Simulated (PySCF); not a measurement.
C₂H₂Cl₂, SMILES Cl/C=C\Cl. Atoms are numbered in the order given.

```xyz
6

Cl     0.0000     1.6263    -0.4544
C      0.0000     0.6663     0.9695
C      0.0000    -0.6663     0.9695
Cl     0.0000    -1.6263    -0.4544
H      0.0000     1.2258     1.9077
H      0.0000    -1.2258     1.9077
```

The structure is a stationary point at ωB97X-D3(BJ)/def2-SVP.

Two levels are set side by side: PBE/pcJ-1 (PySCF) and B3LYP/pcJ-1 (PySCF). One-bond couplings, all four terms, same geometry. Isotopes: 13C, 1H, 35Cl. Differences are taken from unrounded values.

```tsv
quantity	B3LYP
¹J(C2,C3) (Hz)	98.1
¹J(C2,H5) (Hz)	209.1
¹J(C3,H6) (Hz)	209.1
```

Problem. What does PBE give, and how far is it from B3LYP? (Estimate from the structure and the level; the computed values follow.)

Solution. 
| quantity | PBE | PBE minus B3LYP |
|---|---|---|
| ¹J(C2,C3) (Hz) | 86.6 | -11.4 |
| ¹J(C2,H5) (Hz) | 192.0 | -17.1 |
| ¹J(C3,H6) (Hz) | 192.0 | -17.1 |

Rough cost on one machine, each run with all the roots and properties that it gave: B3LYP against PBE within a factor of 2.
